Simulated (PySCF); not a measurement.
HGa (SMILES [GaH]), singlet, geometry from GFN2-xTB (such geometries of metal compounds can be far from the true shape). Base run: HF/3-21G (PySCF).

Geometry (Å):
```xyz
2

Ga     0.0000     0.0000    -0.0595
H      0.0000     0.0000     1.8452
```
Charge 0, spin multiplicity 1.
All else is at PySCF's defaults.
Base energy -1914.35627 Eh.

The base run was repeated with changes; each row names its change, and settings that it needs were set with it.

```tsv
change	ΔE vs base (kcal/mol)	<S^2>	SCF cycles
base	0.000	0.000	7
charge = 2; multiplicity = 1	547.9	0.000	7
reference = unrestricted	0.000	0.000	9
charge = -1; multiplicity = 2	11.39	0.755	10
charge = -1; multiplicity = 2; reference = restricted open-shell	11.82	0.750	7
charge = 0; multiplicity = 3	33.87	2.047	10
charge = 1; multiplicity = 2	162.9	0.823	9
charge = 1; multiplicity = 4	272.9	3.750	8
charge = 1; multiplicity = 4; reference = restricted open-shell	273.0	3.750	8
charge = 0; multiplicity = 5	119.6	6.000	8
```

Open shells are given as the SCF converged; they aren't shown to be the lowest states, and a large step between rows can be another state.

All states are at the same geometry, so the differences are vertical. Another spin state of an ion may lie lower. Anions depend strongly on diffuse functions, and one that lies above the neutral species isn't bound at this level. A row whose <S^2> is well above S(S+1) is a mixture of spin states.
